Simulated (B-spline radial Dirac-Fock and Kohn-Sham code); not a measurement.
## X-ray lines that fill the 2p1/2 vacancy in Cm²⁺

System: Cm²⁺, configuration [Rn] 5f8.

Input of the calculation (task.json; shells as n, l, electrons):

```json
{"items": [{
  "Z": 96,
  "q": 2,
  "cfg": [[1, 0, 2], [2, 0, 2], [2, 1, 6], [3, 0, 2], [3, 1, 6], [3, 2, 10], [4, 0, 2], [4, 1, 6], [4, 2, 10], [4, 3, 14], [5, 0, 2], [5, 1, 6], [5, 2, 10], [5, 3, 8], [6, 0, 2], [6, 1, 6]],
  "A": 247,
  "rrms": 5.8153,
  "do": ["binding", "quiet", "decay"],
  "holes": ["K", "L1", "L2", "L3", "M1", "M2", "M3", "M4", "M5", "N1", "N2", "N3", "N4", "N5", "N6", "N7"]
}]}
```

Run with: `python xray_run.py task.json out`

The computed values come from a radial atomic solver: one-electron (LDA, Dirac) transition rates at Dirac-Fock energies.

| line | multipole | energy (eV) | rate (s⁻¹) | share (%) |
| --- | --- | --- | --- | --- |
| Lη | E1 | 17307.2 | 1.68e+14 | 2.11 |
| L2-M3 | E2 | 18805.8 | 9.32e+12 | 0.117 |
| Lβ1 | E1 | 19425.5 | 6.01e+15 | 75.5 |
| Lγ5 | E1 | 21961.1 | 4.67e+13 | 0.586 |
| L2-N3 | E2 | 22439.1 | 2.90e+12 | 0.0365 |
| Lγ1 | E1 | 22728.2 | 1.40e+15 | 17.6 |
| L2-N6 | E2 | 23164.2 | 9.85e+12 | 0.124 |
| L2-O1 | E1 | 23263.0 | 1.26e+13 | 0.159 |
| Lγ6 | E1 | 23522.4 | 2.93e+14 | 3.68 |
| L2-P1 | E1 | 23595.4 | 2.56e+12 | 0.0322 |

The listed lines hold 100.0 % of the radiative rate. The radiative width is 5.24 eV in the length form and 5.37 eV in the velocity form; the two differ because the transition energies are not eigenvalue differences of the potential that gave the orbitals.
